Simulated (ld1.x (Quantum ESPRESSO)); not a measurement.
## Reading a pseudo-wave (neptunium)

Columns: radius, all-electron u(r) and pseudo u(r) of the 6s shell (level -50.01 eV) of neptunium in the configuration [Xe] 4f14 5d10 5f4 6s2 6p6 6d1 7s2 7p0; PBEsol, scalar-relativistic, PAW scheme, ld1.x (Quantum ESPRESSO) 7.5.

```csv
r (bohr),all-electron,pseudo
0.135,0.1791,-0.1833
0.270,-0.3611,-0.3593
0.405,0.2738,-0.5211
0.540,0.5655,-0.6626
0.675,0.2990,-0.7790
0.810,-0.1704,-0.8668
0.945,-0.5867,-0.9241
1.080,-0.8594,-0.9508
1.215,-0.9900,-0.9482
1.350,-1.0122,-0.9192
1.485,-0.9637,-0.8679
1.620,-0.8754,-0.7992
1.755,-0.7693,-0.7184
1.890,-0.6599,-0.6311
2.025,-0.5559,-0.5425
2.160,-0.4617,-0.4571
2.295,-0.3793,-0.3784
2.430,-0.3090,-0.3091
2.565,-0.2498,-0.2499
2.700,-0.2009,-0.2009
2.835,-0.1608,-0.1608
2.970,-0.1283,-0.1283
3.105,-0.1020,-0.1020
3.240,-0.0809,-0.0809
3.375,-0.0639,-0.0639
3.510,-0.0505,-0.0505
```

Task: How many radial nodes do the two functions have?

Result: The all-electron 6s function has n − l − 1 = 5 (the table is too coarse to show those close to the nucleus); the pseudo-wave has 0, since the states of the same l below it are removed with the core.

Task: At about which radius was the pseudo-wave matched?

Result: 2.70 bohr. The columns agree to 0.0005 from 2.43 bohr on; several derivatives are matched, so the curves merge somewhat inside the radius.

Task: Is the pseudo-wave norm-conserving?

Result: No, it belongs to a PAW set: the norm inside the radius is not constrained, and the difference is carried by the augmentation charge.

Cost: the run behind this needed 5.7 s (wall time) on one thread (processor not recorded).
